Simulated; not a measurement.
Nudged elastic band run: C2H5BBrFO

Input:

```yaml
crystal:
  periodic: [false, false, false]
  atoms:
    - { symbol: C, position_ang: [-1.466145, 0.284632, 0.520008] }
    - { symbol: B, position_ang: [-0.014745, -0.213086, 0.732524] }
    - { symbol: Br, position_ang: [0.71387, -0.555569, 2.4678] }
    - { symbol: C, position_ang: [0.958804, -0.40638, -0.52211] }
    - { symbol: O, position_ang: [1.203501, 0.860366, -1.000208] }
    - { symbol: F, position_ang: [0.295776, -1.169223, -1.477408] }
    - { symbol: H, position_ang: [-2.069188, 0.391978, 1.429586] }
    - { symbol: H, position_ang: [-1.40233, 1.257696, 0.000483] }
    - { symbol: H, position_ang: [-1.974367, -0.38546, -0.193508] }
    - { symbol: H, position_ang: [1.893475, -0.954244, -0.298806] }
    - { symbol: H, position_ang: [1.926648, 0.83229, -1.637961] }
basis:
  gaussian: { orbitals: def2-SVP }
hamiltonian:
  xc: pbe0
  dispersion: d4
neb:
  order_check: false
  images: 5
  f_tol: 0.05
  max_iterations: 60
  final_atoms:
    - { symbol: C, position_ang: [-1.47934937, 0.24060693, 0.51183339] }
    - { symbol: B, position_ang: [0.00421355, -0.13726795, 0.74813391] }
    - { symbol: Br, position_ang: [0.61723058, -0.94369795, 2.37079994] }
    - { symbol: C, position_ang: [1.08427704, 0.08766407, -0.41036147] }
    - { symbol: O, position_ang: [0.77687285, -0.83508386, -1.3842178] }
    - { symbol: F, position_ang: [0.94306048, 1.38077269, -0.90155282] }
    - { symbol: H, position_ang: [-2.15706684, 0.05201877, 1.35328607] }
    - { symbol: H, position_ang: [-1.53700759, 1.30035975, 0.20953094] }
    - { symbol: H, position_ang: [-1.82044462, -0.32680995, -0.37355835] }
    - { symbol: H, position_ang: [2.13683604, 0.00727686, -0.07893339] }
    - { symbol: H, position_ang: [1.49667689, -0.88283937, -2.02456043] }
  initial_path:
    images:
      - { positions_ang: [[-1.466145, 0.284632, 0.520008], [-0.014745, -0.213086, 0.732524], [0.71387, -0.555569, 2.4678], [0.958804, -0.40638, -0.52211], [1.203501, 0.860366, -1.000208], [0.295776, -1.169223, -1.477408], [-2.069188, 0.391978, 1.429586], [-1.40233, 1.257696, 0.000483], [-1.974367, -0.38546, -0.193508], [1.893475, -0.954244, -0.298806], [1.926648, 0.83229, -1.637961]] }
      - { positions_ang: [[-1.46604699, 0.14464299, 0.53020608], [0.01415375, -0.13259422, 0.67836023], [0.80191159, -0.24647801, 2.41281792], [0.96402437, -0.31593363, -0.61032685], [1.55983635, 0.56187431, -0.8487586], [0.36868761, -0.49182319, -1.54296524], [-2.00879783, 0.27705123, 1.47765536], [-1.56413621, 1.07655733, -0.04025053], [-1.91482508, -0.61471912, -0.05959977], [1.12009544, -0.80108196, -0.42821292], [2.190396, 0.48550428, -1.54852568]] }
      - { positions_ang: [[-1.46594898, 0.00465399, 0.54040417], [0.0430525, -0.05210245, 0.62419646], [0.88995317, 0.06261299, 2.35783583], [0.96924474, -0.22548726, -0.69854369], [1.9161717, 0.26338262, -0.69730921], [0.44159923, 0.18557661, -1.60852248], [-1.94840765, 0.16212445, 1.52572473], [-1.72594242, 0.89541866, -0.08098407], [-1.85528316, -0.84397825, 0.07430846], [0.34671587, -0.64791993, -0.55761985], [2.454144, 0.13871857, -1.45909036]] }
      - { positions_ang: [[-1.46585097, -0.13533502, 0.55060225], [0.07195125, 0.02838933, 0.57003269], [0.97799476, 0.37170398, 2.30285375], [0.97446511, -0.13504089, -0.78676054], [2.27250706, -0.03510907, -0.54585981], [0.51451084, 0.86297642, -1.67407972], [-1.88801748, 0.04719768, 1.57379409], [-1.88774864, 0.71427999, -0.1217176], [-1.79574124, -1.07323737, 0.20821669], [-0.42666369, -0.49475789, -0.68702677], [2.717892, -0.20806715, -1.36965503]] }
      - { positions_ang: [[-1.47035044, -0.01002103, 0.5376793], [0.04937201, -0.02682976, 0.62939977], [0.85774003, -0.06676333, 2.32550248], [1.01106909, -0.0608059, -0.66129418], [1.77396232, -0.30176733, -0.82531248], [0.65736072, 1.03557517, -1.41657076], [-1.9777006, 0.04880471, 1.50029142], [-1.77083495, 0.90963991, -0.01130142], [-1.8039757, -0.82442823, 0.01429168], [0.42783622, -0.32741298, -0.48432898], [2.3108203, -0.43299122, -1.58795683]] }
      - { positions_ang: [[-1.47484991, 0.11529295, 0.52475635], [0.02679278, -0.08204886, 0.68876684], [0.73748531, -0.50523064, 2.34815121], [1.04767306, 0.01342909, -0.53582782], [1.27541759, -0.5684256, -1.10476514], [0.8002106, 1.20817393, -1.15906179], [-2.06738372, 0.05041174, 1.42678874], [-1.65392127, 1.10499983, 0.09911476], [-1.81221016, -0.57561909, -0.17963334], [1.28233613, -0.16006806, -0.28163118], [1.90374859, -0.6579153, -1.80625863]] }
      - { positions_ang: [[-1.47934937, 0.24060693, 0.51183339], [0.00421355, -0.13726795, 0.74813391], [0.61723058, -0.94369795, 2.37079994], [1.08427704, 0.08766407, -0.41036147], [0.77687285, -0.83508386, -1.3842178], [0.94306048, 1.38077269, -0.90155282], [-2.15706684, 0.05201877, 1.35328607], [-1.53700759, 1.30035975, 0.20953094], [-1.82044462, -0.32680995, -0.37355835], [2.13683604, 0.00727686, -0.07893339], [1.49667689, -0.88283937, -2.02456043]] }
```

Command:

```bash
$ dft run input.yaml --threads 2 --pin off --max-ram 3072MiB --backend cpu --events-out ev --progress --plain --runs-dir out
```

Output, in part (warnings, iteration lines):

```
NEB end point (image 0): max|allowed force component| = 1.153e-2 eV/Å (the criterion of neb.relax_end_points is 1.000e-2)
NEB end point (image 6): max|allowed force component| = 7.957e-3 eV/Å (the criterion of neb.relax_end_points is 1.000e-2)
NEB iter   1: max|band force component| = 2.441e2 eV/Å  barrier→ = 79.6515 eV  barrier← = 79.6515 eV  Δτ_max = 0.2000 Å  (197 SCF iters)
NEB iter   2: max|band force component| = 1.163e2 eV/Å  barrier→ = 40.5448 eV  barrier← = 40.5448 eV  Δτ_max = 0.2000 Å  (177 SCF iters)
NEB iter   3: max|band force component| = 5.521e1 eV/Å  barrier→ = 18.2827 eV  barrier← = 18.2827 eV  Δτ_max = 0.1993 Å  (167 SCF iters)
NEB iter   4: max|band force component| = 3.171e1 eV/Å  barrier→ = 9.3587 eV  barrier← = 9.3588 eV  Δτ_max = 0.1996 Å  (157 SCF iters)
NEB iter   5: max|band force component| = 1.233e1 eV/Å  barrier→ = 4.1143 eV  barrier← = 4.1144 eV  Δτ_max = 0.2000 Å  (160 SCF iters)
NEB iter   6: max|band force component| = 5.478e0 eV/Å  barrier→ = 3.4212 eV  barrier← = 3.4212 eV  Δτ_max = 0.2000 Å  (158 SCF iters)
NEB iter   7: max|band force component| = 3.076e0 eV/Å  barrier→ = 3.4411 eV  barrier← = 3.4412 eV  Δτ_max = 0.2000 Å  (152 SCF iters)
NEB iter   8: max|band force component| = 3.904e0 eV/Å  barrier→ = 3.7042 eV  barrier← = 3.7043 eV  Δτ_max = 0.1000 Å  (153 SCF iters)
NEB iter   9: max|band force component| = 1.139e0 eV/Å  barrier→ = 3.8614 eV  barrier← = 3.8615 eV  Δτ_max = 0.1979 Å  (147 SCF iters)
NEB iter  10: max|band force component| = 1.193e0 eV/Å  barrier→ = 4.4086 eV  barrier← = 4.4086 eV  Δτ_max = 0.0999 Å  (147 SCF iters)
NEB iter  11: max|band force component| = 9.512e-1 eV/Å  barrier→ = 4.3509 eV  barrier← = 4.3509 eV  Δτ_max = 0.0997 Å  (150 SCF iters)
NEB iter  12: max|band force component| = 6.652e-1 eV/Å  barrier→ = 4.3460 eV  barrier← = 4.3460 eV  Δτ_max = 0.0998 Å  (149 SCF iters)
NEB iter  13: max|band force component| = 8.926e-1 eV/Å  barrier→ = 4.2629 eV  barrier← = 4.2629 eV  Δτ_max = 0.0500 Å  (150 SCF iters)
NEB iter  14: max|band force component| = 1.163e0 eV/Å  barrier→ = 4.1861 eV  barrier← = 4.1861 eV  Δτ_max = 0.0500 Å  (145 SCF iters)
NEB iter  15: max|band force component| = 1.267e0 eV/Å  barrier→ = 4.0563 eV  barrier← = 4.0563 eV  Δτ_max = 0.1000 Å  (152 SCF iters)
NEB iter  16: max|band force component| = 1.404e0 eV/Å  barrier→ = 3.7848 eV  barrier← = 3.7848 eV  Δτ_max = 0.1963 Å  (149 SCF iters)
NEB iter  17: max|band force component| = 2.068e0 eV/Å  barrier→ = 3.4014 eV  barrier← = 3.4015 eV  Δτ_max = 0.0996 Å  (153 SCF iters)
NEB iter  18: max|band force component| = 1.148e0 eV/Å  barrier→ = 3.1080 eV  barrier← = 3.1080 eV  Δτ_max = 0.2000 Å  (153 SCF iters)
NEB iter  19: max|band force component| = 1.122e0 eV/Å  barrier→ = 2.6665 eV  barrier← = 2.6665 eV  Δτ_max = 0.1000 Å  (161 SCF iters)
NEB iter  20: max|band force component| = 9.665e-1 eV/Å  barrier→ = 2.3957 eV  barrier← = 2.3957 eV  Δτ_max = 0.1003 Å  (146 SCF iters)
NEB iter  21: max|band force component| = 6.705e-1 eV/Å  barrier→ = 2.0874 eV  barrier← = 2.0874 eV  Δτ_max = 0.1974 Å  (155 SCF iters)
NEB iter  22: max|band force component| = 1.605e0 eV/Å  barrier→ = 1.8256 eV  barrier← = 1.8257 eV  Δτ_max = 0.1004 Å  (159 SCF iters)
NEB iter  23: max|band force component| = 6.484e-1 eV/Å  barrier→ = 1.7056 eV  barrier← = 1.7056 eV  Δτ_max = 0.1977 Å  (151 SCF iters)
NEB iter  24: max|band force component| = 8.273e-1 eV/Å  barrier→ = 1.7269 eV  barrier← = 1.7269 eV  Δτ_max = 0.1002 Å  (162 SCF iters)
NEB iter  25: max|band force component| = 7.550e-1 eV/Å  barrier→ = 1.7943 eV  barrier← = 1.7943 eV  Δτ_max = 0.1002 Å  (150 SCF iters)
NEB iter  26: max|band force component| = 7.145e-1 eV/Å  barrier→ = 1.8234 eV  barrier← = 1.8234 eV  Δτ_max = 0.1994 Å  (151 SCF iters)
NEB iter  27: max|band force component| = 5.535e-1 eV/Å  barrier→ = 1.9170 eV  barrier← = 1.9170 eV  Δτ_max = 0.1992 Å  (150 SCF iters)
NEB iter  28: max|band force component| = 5.029e-1 eV/Å  barrier→ = 2.0984 eV  barrier← = 2.0985 eV  Δτ_max = 0.1971 Å  (153 SCF iters)
NEB iter  29: max|band force component| = 5.184e-1 eV/Å  barrier→ = 1.9369 eV  barrier← = 1.9369 eV  Δτ_max = 0.0996 Å  (148 SCF iters)
NEB iter  30: max|band force component| = 4.947e-1 eV/Å  barrier→ = 1.7995 eV  barrier← = 1.7995 eV  CI = image 4  Δτ_max = 0.1005 Å  (148 SCF iters)
NEB iter  31: max|band force component| = 8.317e-1 eV/Å  barrier→ = 1.8291 eV  barrier← = 1.8292 eV  CI = image 4  Δτ_max = 0.0501 Å  (151 SCF iters)
NEB iter  32: max|band force component| = 8.830e-1 eV/Å  barrier→ = 1.8045 eV  barrier← = 1.8045 eV  CI = image 4  Δτ_max = 0.1001 Å  (151 SCF iters)
NEB iter  33: max|band force component| = 1.048e0 eV/Å  barrier→ = 1.8007 eV  barrier← = 1.8007 eV  CI = image 4  Δτ_max = 0.1988 Å  (150 SCF iters)
NEB iter  34: max|band force component| = 1.195e0 eV/Å  barrier→ = 1.5668 eV  barrier← = 1.5668 eV  CI = image 4  Δτ_max = 0.2000 Å  (147 SCF iters)
NEB iter  35: max|band force component| = 1.684e0 eV/Å  barrier→ = 1.4936 eV  barrier← = 1.4936 eV  CI = image 2  Δτ_max = 0.1006 Å  (150 SCF iters)
NEB iter  36: max|band force component| = 1.198e0 eV/Å  barrier→ = 1.4602 eV  barrier← = 1.4602 eV  CI = image 2  Δτ_max = 0.1003 Å  (148 SCF iters)
NEB iter  37: max|band force component| = 1.211e0 eV/Å  barrier→ = 1.4626 eV  barrier← = 1.4626 eV  CI = image 2  Δτ_max = 0.1000 Å  (147 SCF iters)
NEB iter  38: max|band force component| = 1.524e0 eV/Å  barrier→ = 1.5074 eV  barrier← = 1.5075 eV  CI = image 2  Δτ_max = 0.2000 Å  (149 SCF iters)
NEB iter  39: max|band force component| = 2.145e0 eV/Å  barrier→ = 1.7196 eV  barrier← = 1.7196 eV  CI = image 2  Δτ_max = 0.1995 Å  (148 SCF iters)
NEB iter  40: max|band force component| = 2.138e0 eV/Å  barrier→ = 1.8576 eV  barrier← = 1.8576 eV  CI = image 2  Δτ_max = 0.1993 Å  (148 SCF iters)
NEB iter  41: max|band force component| = 1.716e0 eV/Å  barrier→ = 1.7507 eV  barrier← = 1.7507 eV  CI = image 2  Δτ_max = 0.1992 Å  (151 SCF iters)
NEB iter  42: max|band force component| = 1.477e0 eV/Å  barrier→ = 1.3914 eV  barrier← = 1.3914 eV  CI = image 2  Δτ_max = 0.1995 Å  (148 SCF iters)
NEB iter  43: max|band force component| = 1.211e0 eV/Å  barrier→ = 1.0827 eV  barrier← = 1.0827 eV  CI = image 2  Δτ_max = 0.1992 Å  (154 SCF iters)
NEB iter  44: max|band force component| = 1.996e0 eV/Å  barrier→ = 1.1167 eV  barrier← = 1.1167 eV  CI = image 3  Δτ_max = 0.0999 Å  (152 SCF iters)
NEB iter  45: max|band force component| = 1.947e0 eV/Å  barrier→ = 1.0682 eV  barrier← = 1.0682 eV  CI = image 3  Δτ_max = 0.2000 Å  (143 SCF iters)
NEB iter  46: max|band force component| = 1.626e0 eV/Å  barrier→ = 1.2445 eV  barrier← = 1.2445 eV  CI = image 2  Δτ_max = 0.2000 Å  (162 SCF iters)
NEB iter  47: max|band force component| = 1.844e0 eV/Å  barrier→ = 1.0039 eV  barrier← = 1.0039 eV  CI = image 3  Δτ_max = 0.2000 Å  (156 SCF iters)
NEB iter  48: max|band force component| = 1.850e0 eV/Å  barrier→ = 1.2291 eV  barrier← = 1.2292 eV  CI = image 2  Δτ_max = 0.1986 Å  (160 SCF iters)
NEB iter  49: max|band force component| = 1.516e0 eV/Å  barrier→ = 1.0325 eV  barrier← = 1.0325 eV  CI = image 3  Δτ_max = 0.1985 Å  (147 SCF iters)
NEB iter  50: max|band force component| = 1.781e0 eV/Å  barrier→ = 1.3372 eV  barrier← = 1.3372 eV  CI = image 2  Δτ_max = 0.2000 Å  (153 SCF iters)
NEB iter  51: max|band force component| = 1.600e0 eV/Å  barrier→ = 1.1035 eV  barrier← = 1.1035 eV  CI = image 3  Δτ_max = 0.1995 Å  (149 SCF iters)
NEB iter  52: max|band force component| = 1.943e0 eV/Å  barrier→ = 1.4631 eV  barrier← = 1.4632 eV  CI = image 2  Δτ_max = 0.2000 Å  (149 SCF iters)
NEB iter  53: max|band force component| = 1.341e0 eV/Å  barrier→ = 1.1485 eV  barrier← = 1.1485 eV  CI = image 3  Δτ_max = 0.1994 Å  (155 SCF iters)
NEB iter  54: max|band force component| = 2.157e0 eV/Å  barrier→ = 1.4299 eV  barrier← = 1.4299 eV  CI = image 2  Δτ_max = 0.2000 Å  (158 SCF iters)
NEB iter  55: max|band force component| = 1.479e0 eV/Å  barrier→ = 1.1633 eV  barrier← = 1.1633 eV  CI = image 3  Δτ_max = 0.1989 Å  (155 SCF iters)
NEB iter  56: max|band force component| = 2.043e0 eV/Å  barrier→ = 1.5428 eV  barrier← = 1.5428 eV  CI = image 2  Δτ_max = 0.2000 Å  (148 SCF iters)
NEB iter  57: max|band force component| = 1.442e0 eV/Å  barrier→ = 1.1909 eV  barrier← = 1.1909 eV  CI = image 3  Δτ_max = 0.1987 Å  (155 SCF iters)
NEB iter  58: max|band force component| = 2.013e0 eV/Å  barrier→ = 1.5459 eV  barrier← = 1.5459 eV  CI = image 2  Δτ_max = 0.2000 Å  (149 SCF iters)
NEB iter  59: max|band force component| = 1.483e0 eV/Å  barrier→ = 1.2055 eV  barrier← = 1.2055 eV  CI = image 3  Δτ_max = 0.2000 Å  (156 SCF iters)
NEB iter  60: max|band force component| = 2.233e0 eV/Å  barrier→ = 1.5716 eV  barrier← = 1.5716 eV  CI = image 2  Δτ_max = 0.2000 Å  (151 SCF iters)
Error: NEB band did not converge after 60 iterations: max|band force component| = 2.23e0 eV/Å (threshold 5.0e-2); raise `neb.max_iterations` in a new run, which can start from the last band evaluated (`neb.initial_path`, with `crystal.atoms` and `neb.final_atoms` set to its first and last images), …
```

It did not converge within its limit. The band didn't meet its force threshold, so its energies are provisional: the largest band force was still 2.23 eV/Å, and over the last iterations the top moved between 1.21 and 1.57 eV. Neighbouring images lie up to 3.1 Å apart, so the band is torn or far too coarse.

Final band:

| image | path coordinate (Å) | energy (kJ/mol) |
| --- | --- | --- |
| 0 | 0.00 | 0.0 |
| 1 | 2.13 | 3.1 |
| 2 | 4.25 | 151.6 |
| 3 | 6.54 | 107.2 |
| 4 | 9.66 | 43.3 |
| 5 | 12.78 | 3.8 |
| 6 | 15.90 | 0.0 |

Time of the run: 16 min on 2 threads of Intel(R) Xeon(R) Platinum 8488C (Sapphire Rapids), with other jobs on the host, peak memory 0.36 GiB.
